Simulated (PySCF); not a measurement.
Al2(mu-Br)2(H)4 (Al2Br2H4), SMILES [AlH2][Br].[AlH2][Br] (of the two monomers; the molecule is their bridged dimer), neutral, multiplicity 1.

The structure is a stationary point at B3LYP-D3(BJ)/def2-SVP. The isomer is the one that the SMILES or the coordinates give; other isomers of the formula were not compared.

All values below come from CAM-B3LYP/def2-TZVP run with PySCF.

The molecule is in vacuum.

The total energy comes out as -5635.98378 hartree, the point group is C2v and the highest occupied level is -9.62 eV. The lowest empty level is -0.10 eV and the orbital gap is 9.52 eV. The dipole moment is 0.01 D and the quadrupole, principal values (traceless, Buckingham form, about the centre of nuclear charge) comes out as -6.17, 0.50, 5.67 D·Å. The mean static polarisability is 91.8 bohr³ (13.60 Å³) and the polarisability, principal values is 77.1, 95.0, 103.1 bohr³.
